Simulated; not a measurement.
All-electron atom: Ba in [Kr] 4d10 5s2 5p5 6s2 5d1 (not the ground configuration). Calculated with a radial shooting solver on a logarithmic mesh with Libxc functionals: Dirac Kohn-Sham, PBE, spin-unpolarised, spherical densities, point nucleus; open shells fill j = l - 1/2 first.

Normalised radial functions P(r) = r R(r) (large component), r in bohr:

r	4d5/2	5s1/2	5p1/2
0.003727	0.0001	0.0870	0.0091
0.005132	0.0004	0.1064	0.0145
0.007068	0.0009	0.1251	0.0231
0.009656	0.0021	0.1383	0.0363
0.0133	0.0051	0.1393	0.0571
0.01817	0.0119	0.1183	0.0861
0.02502	0.0273	0.0637	0.1250
0.03445	0.0598	-0.0279	0.1675
0.04707	0.1214	-0.1373	0.1966
0.06481	0.2320	-0.2202	0.1837
0.08855	0.3930	-0.1980	0.0962
0.1219	0.5817	-0.0203	-0.0747
0.1679	0.6899	0.2355	-0.2505
0.2294	0.5567	0.3290	-0.2719
0.3159	0.0657	0.0658	-0.0299
0.4351	-0.6456	-0.3771	0.3310
0.5944	-1.1618	-0.4620	0.4233
0.8186	-1.1705	0.0577	0.0345
1.118	-0.7703	0.7110	-0.5427
1.54	-0.3276	0.9249	-0.8549
2.121	-0.0845	0.6265	-0.7077
2.897	-0.0122	0.2489	-0.3646
3.99	-0.0008	0.0536	-0.1138
5.495	0.0000	0.0056	-0.0198
7.507	0.0000	0.0002	-0.0017
10.34	0.0000	0.0000	0.0000
14.12	0.0000	0.0000	0.0000
19.45	0.0000	0.0000	0.0000

4d5/2: eigenvalue -91.429 eV, 1 radial node at r = 0.326 bohr, <r> = 0.804 bohr, 90 % of the charge inside 1.21 bohr. 5s1/2: eigenvalue -35.739 eV, 4 radial nodes at r = 0.0316, 0.125, 0.331, 0.797 bohr, <r> = 1.62 bohr, 90 % of the charge inside 2.33 bohr. 5p1/2: eigenvalue -22.025 eV, 3 radial nodes at r = 0.107, 0.324, 0.834 bohr, <r> = 1.83 bohr, 90 % of the charge inside 2.68 bohr.

Time and hardware: the run behind this took 0.23 s on one thread of Arm Neoverse N1. The host was shared with other jobs, which can slow a run.
